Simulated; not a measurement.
## Which is lower?

The two ends of one reaction step of C3H11ClSi, closed shell (PBE0-D4/def2-TZVP).

A:

```xyz
16
angstrom
Si -0.0759 0.3976 0.1355
H 3.3795 -2.5727 -0.7850
C -0.2284 -1.3514 -0.4840
C -0.7643 1.6198 -1.0890
C -0.8541 0.5989 1.8151
H 3.1646 -1.8948 -0.5566
Cl 1.9539 0.8098 0.3432
H -1.2817 -1.6187 -0.6108
H 0.2198 -2.0566 0.2193
H 0.2718 -1.4707 -1.4475
H -0.6281 2.6446 -0.7367
H -0.2671 1.5245 -2.0569
H -1.8348 1.4494 -1.2372
H -0.7186 1.6162 2.1891
H -1.9276 0.3941 1.7651
H -0.4091 -0.0901 2.5364
```

B:

```xyz
16
angstrom
Si 0.0503 -0.2702 -0.0951
H 1.5431 -0.4744 -0.1210
C -0.7360 -1.8627 -0.6798
C -0.3492 1.1501 -1.2424
C -0.4390 0.1271 1.6643
H 2.5202 0.9192 0.4093
Cl 3.0607 2.0180 0.8188
H -1.8261 -1.7752 -0.6825
H -0.4682 -2.6978 -0.0280
H -0.4170 -2.1112 -1.6948
H 0.1548 2.0655 -0.9228
H -0.0362 0.9324 -2.2664
H -1.4252 1.3452 -1.2544
H 0.0629 1.0319 2.0158
H -1.5178 0.2911 1.7369
H -0.1772 -0.6890 2.3422
```

Basis: def2-TZVPP; cores frozen in the correlated methods. B3LYP uses VWN-RPA correlation.

Which structure is lower at CCSD(T), and by how much? (To be estimated.)

By the calculation: A, by 20.05 kcal/mol (electronic energy, against the other). By their contacts, A is a complex of C₃H₉ClSi (C[Si](C)(C)Cl) + H₂ and B is a complex of C₃H₁₀Si (C[SiH](C)C) + HCl.

All methods give the same order:

| method | E(B) − E(A) (kcal/mol) |
| --- | --- |
| SPW92 | 17.50 |
| PBE-D4 | 19.86 |
| BLYP-D4 | 20.41 |
| r2SCAN-D4 | 21.60 |
| B97M-V | 20.63 |
| PBE0-D4 | 20.27 |
| B3LYP-D4 | 20.48 |
| r2SCAN0-D4 | 21.51 |
| BHLYP-D4 | 20.95 |
| CAM-B3LYP-D4 | 19.87 |
| wB97X-V | 20.90 |
| wB97M-V | 21.49 |
| B2PLYP | 20.48 |
| PBE-QIDH | 21.14 |
| RPA on PBE | 19.34 |
| HF | 20.55 |
| MP2 | 22.35 |
| CCSD | 19.63 |
| CCSD(T) | 20.05 |

The T1 diagnostic stays at or below 0.009.

For scale, one of the runs: CCSD(T)/def2-TZVPP, 331 basis functions, launched by `dft run in.yaml --threads 8 --pin off --events-out ev --progress --plain --max-ram 19148MiB`. The run took 3.6 min on 8 CPU threads of an Intel Xeon (shared host), with 14 GiB of host memory at its peak.
